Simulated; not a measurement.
Results of a calculation; reference values are marked as such.
All-electron atom: Md2.7+ in [Rn] 5f(5/2: 6, 7/2: 6.3) (fractional occupations, a model configuration).

Code: a radial shooting solver on a logarithmic mesh with Libxc functionals. Model: Dirac Kohn-Sham, LDA (Slater exchange, Perdew-Wang correlation), spin-unpolarised, spherical densities, finite nucleus; Fermi nuclear charge, rms radius 5.89 fm (estimated from 0.836 A^(1/3) + 0.57 fm).

Energy parts (Ry):
part                        energy
total                  -71585.0614
kinetic                 92761.5292
electron-nucleus      -189418.0046
Hartree                 26178.9906
exchange-correlation    -1107.5766

Orbitals (lengths in bohr, moments of r in powers of bohr; r(max) is where P^2 peaks):
orbital  occ.  eigenvalue (Ry)       <r^4>   <1/r>      <r^2>    r(max)  small-component weight
1s1/2       2        -10707.73   1.176e-07   146.2  0.0001992  0.006785                1.59e-01
2s1/2       2        -2076.166  0.00001513   37.86   0.002885   0.04186                3.82e-02
2p1/2       2        -2012.613   8.334e-06   37.97   0.001935   0.02892                3.85e-02
2p3/2       4        -1560.464  0.00001882   25.41   0.003089   0.03910                3.11e-02
3s1/2       2        -540.4107   0.0005378   13.60    0.01876    0.1189                1.33e-02
3p1/2       2        -510.4470   0.0004456   13.54    0.01664    0.1092                1.33e-02
3p3/2       4        -403.7622   0.0008038   10.20    0.02265    0.1292                1.11e-02
3d3/2       4        -356.3604   0.0004959   10.11    0.01679   0.09853                1.10e-02
3d5/2       6        -336.0064   0.0005826   9.508    0.01836    0.1037                1.05e-02
4s1/2       2        -146.0070     0.01044   5.837    0.08541    0.2635                5.00e-03
4p1/2       2        -131.9470     0.01033   5.737    0.08400    0.2583                4.91e-03
4p3/2       4        -102.8377     0.01741   4.589     0.1096    0.2961                4.06e-03
4d3/2       4        -80.57615     0.01729   4.420     0.1063    0.2825                3.85e-03
4d5/2       6        -75.43701     0.01981   4.207     0.1141    0.2928                3.66e-03
4f5/2       6        -46.06991     0.01817   3.973     0.1025    0.2435                3.31e-03
4f7/2       8        -44.63332     0.01937   3.893     0.1061    0.2480                3.23e-03
5s1/2       2        -35.09108      0.1677   2.661     0.3465    0.5342                1.76e-03
5p1/2       2        -29.21366      0.1921   2.552     0.3677    0.5440                1.66e-03
5p3/2       4        -21.55796      0.3294   2.108     0.4810    0.6190                1.33e-03
5d3/2       4        -12.94295      0.5016   1.890     0.5782    0.6535                1.11e-03
5d5/2       6        -11.81427      0.5873   1.802     0.6247    0.6769                1.04e-03
5f5/2       6         -2.36016       3.456   1.292      1.294    0.7949                5.71e-04
5f7/2     6.3         -2.19562       4.047   1.252      1.388    0.8121                5.41e-04
6s1/2       2         -6.38185       4.024   1.106      1.672     1.117                4.27e-04
6p1/2       2         -4.60504       6.307  0.9863      2.060     1.206                3.46e-04
6p3/2       4         -3.39914       12.89  0.7975      2.936     1.423                2.39e-04

The highest occupied level is 5f7/2 at -29.873 eV. The electron density at the nucleus is 1.322e+07 e/bohr^3. Summed over all electrons, <r^2> = 48.84 bohr^2, which gives a Langevin (diamagnetic) susceptibility term of -38.7 x 10^-6 cm^3/mol.

Cost: the calculation behind this needed 0.25 s of wall time on one thread (processor not recorded).
